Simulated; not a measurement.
Species: the neodymium ion Nd+. Configuration: [Xe] 4f4 6s1. Calculated with a radial shooting solver on a logarithmic mesh with Libxc functionals: Dirac Kohn-Sham, LDA (Slater exchange, Perdew-Wang correlation), spin-unpolarised, spherical densities, finite nucleus; open shells are shared between the two j in proportion to 2j + 1; Fermi nuclear charge, rms radius 4.9123 fm.

Radial electron density D(r) = 4 pi r^2 rho(r):

| r (bohr) | D(r) (e/bohr) |
|---|---|
| 0.002103 | 10.67 |
| 0.00285 | 16.85 |
| 0.003862 | 25.79 |
| 0.005234 | 37.80 |
| 0.007094 | 52.30 |
| 0.009691 | 67.42 |
| 0.01313 | 78.15 |
| 0.0178 | 80.64 |
| 0.02412 | 75.26 |
| 0.03269 | 71.09 |
| 0.04431 | 80.18 |
| 0.06053 | 99.16 |
| 0.08204 | 102.0 |
| 0.1112 | 83.49 |
| 0.1507 | 79.30 |
| 0.2042 | 90.70 |
| 0.279 | 67.10 |
| 0.3781 | 36.12 |
| 0.5124 | 39.45 |
| 0.6945 | 34.75 |
| 0.9412 | 17.33 |
| 1.286 | 10.06 |
| 1.743 | 6.376 |
| 2.362 | 2.475 |
| 3.201 | 0.7619 |
| 4.338 | 0.3162 |
| 5.926 | 0.08821 |
| 8.032 | 0.009240 |
| 10.89 | 0.0002548 |

D(r) has 4 maxima, at r = 0.0166, 0.0728, 0.204, 0.569 bohr, and minima at 0.0319, 0.135, 0.413 bohr, inside which lie 2.01, 11.18, 29.17 electrons.

The run behind this needed 0.12 s of wall time on one thread (processor not recorded).
